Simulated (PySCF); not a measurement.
## AtS at PBE0

Computed with PBE0; PySCF, scalar-relativistic core potentials, basis sets At cc-pVTZ-PP with ECP60, S cc-pV(T+d)Z.

```json
{
 "state": "²Π (doublet), unpaired electrons π ↑",
 "bond length": "2.397 Å",
 "harmonic wavenumber": "384 cm⁻¹",
 "force constant": "2.41 mdyn/Å",
 "rotational constant Be": "0.1057 cm⁻¹",
 "anharmonicity ωexe": "1.23 cm⁻¹",
 "vibration–rotation constant αe": "0.000437 cm⁻¹",
 "well depth De to At + S": "2.31 eV",
 "dissociation energy D0": "2.28 eV",
 "bond order (Mayer)": "1.44",
 "dipole moment (positive dipole means At(−)S(+))": "-1.64 D"
}
```

Spin–orbit coupling is left out, which matters for elements this heavy, above all for dissociation energies. The state was picked by a PBE0 search and need not be the measured ground state.
